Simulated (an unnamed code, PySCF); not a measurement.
Molecule: SF2, charge 0, multiplicity 3. 
Structure (B3LYP-D3(BJ)/def2-TZVP (unnamed code) minimum search):
```
S
F 1 1.6781
F 1 1.6781 2 83.11
```
Charge 0, spin multiplicity 3.

Dipole moments at this geometry, in debye (magnitudes).

| level | program | dipole (D) |
|---|---|---|
| SVWN5/def2-TZVPD | unnamed code | 1.49 |
| M06-L/def2-TZVPD | PySCF | 1.58 |
| PBE0/def2-TZVPD | unnamed code | 1.77 |
| BHLYP/def2-TZVPD | unnamed code | … |
| TPSSh/def2-TZVPD | PySCF | 1.63 |
| CAM-B3LYP/def2-TZVPD | unnamed code | 1.90 |
| LC-wPBE/def2-TZVPD | unnamed code | 1.86 |
| wB97M-V/def2-TZVPD | unnamed code | 1.83 |
| CCSD(T)/aug-cc-pV(D+d)Z | unnamed code | … |

Task: Fill in the missing entries.

Result: 
- BHLYP/def2-TZVPD, dipole (D): 2.10
- CCSD(T)/aug-cc-pV(D+d)Z, dipole (D): 1.96
